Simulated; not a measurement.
I III, configuration [Kr] 4d10 5s2 5p3.

Calculated with a radial shooting solver on a logarithmic mesh with Libxc functionals: scalar-relativistic Kohn-Sham, PBE, spin-polarised, spherical densities, finite nucleus; open shells are filled with parallel spins first (spin-orbit coupling, left out, can overturn this in heavy ions); Fermi nuclear charge, rms radius 4.75 fm.

Energy parts (eV):
total: -193611.638
kinetic: 203214.726
electron-nucleus: -467443.067
Hartree: 75527.284
exchange-correlation: -4910.580

Orbitals (lengths in bohr, moments of r in powers of bohr):
orbital  occ.  eigenvalue (eV)      <r^4>
1s up       1        -33003.00  2.642e-06
1s down     1        -33002.88  2.642e-06
2s up       1        -5116.395  0.0004503
2s down     1        -5116.345  0.0004503
2p up       3        -4594.447  0.0003255
2p down     3        -4594.353  0.0003255
3s up       1        -1048.923    0.01932
3s down     1        -1048.824    0.01932
3p up       3        -879.7591    0.02030
3p down     3        -879.6460    0.02030
3d up       5        -626.3735    0.01774
3d down     5        -626.2658    0.01773
4s up       1        -200.9213     0.5632
4s down     1        -200.6799     0.5615
4p up       3        -147.8985     0.7788
4p down     3        -147.6440     0.7723
4d up       5         -70.6082      1.693
4d down     5         -70.1903      1.626
5s up       1         -36.9742      23.04
5s down     1         -34.4871      23.05
5p up       3         -25.4882      44.51
5p down     0         -22.8859      47.69

The highest occupied level is 5p up at -25.488 eV. Summed over all electrons, <r^2> = 41.57 bohr^2, which gives a Langevin (diamagnetic) susceptibility term of -32.9 x 10^-6 cm^3/mol. The electron density at the nucleus is 2.57e+05 e/bohr^3 (large components only). The density falls to 0.001 e/bohr^3 at r = 3.89 bohr. For comparison, the ionisation energy in NIST's Atomic Spectra Database is 29.57 eV (measured). In exact Kohn-Sham theory the highest level is minus the ionisation energy, but local and semilocal functionals leave it too shallow, through self-interaction and a potential that decays too fast; potentials with the right tail come closer. The spin density at the nucleus is -3.138 e/bohr^3 (1s -0.516, 2s 0.148, 3s 0.101, 4s 0.318, 5s -3.189). Spin moment in Bohr magnetons: 3.

Timing: the run behind this needed 0.28 s on one thread (processor not recorded).
